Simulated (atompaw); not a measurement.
tellurium: PAW (atompaw) pseudisation with PBEsol, scalar-relativistic reference atom.

| Item | Value |
| --- | --- |
| Element | tellurium (Te) |
| Generator | atompaw 4.2.0.5 |
| Type | PAW |
| Functional | PBEsol |
| Relativity | scalar-relativistic |
| Frozen core | [Ar] 3d10 |
| Valence charge | 24 |
| Reference configuration | 4s2 4p6 4d10 5s2 5p3.5 (charge +0.5) |
| Partial waves | 4s (bound): rc 1.15 bohr; 5s (bound): rc 1.30 bohr; 4p (bound): rc 1.10 bohr; 5p (bound): rc 1.30 bohr; 4d (bound): rc 1.10 bohr; 4d channel at -2.45 Ry: rc 1.30 bohr |
| Local potential | vpsmatchnc scheme with l = 3 at 0 Ry, radius 1.15 bohr |
| Core correction | smooth core density matched at 0.65 bohr |
| Augmentation charge | sinc compensation charge, radius 1.10 bohr; PAW radius 1.30 bohr; waves and projectors: custom rrkj vanderbiltortho |

Question: Does the generator finish with these settings?

Answer: No. atompaw 4.2.0.5 stopped with "atompaw: The overlap operator has at least one negative eigenvalue!": the overlap operator built from these waves and projectors is not positive definite.

The atompaw run behind this lasted 3 s of wall time on one thread (processor not recorded).
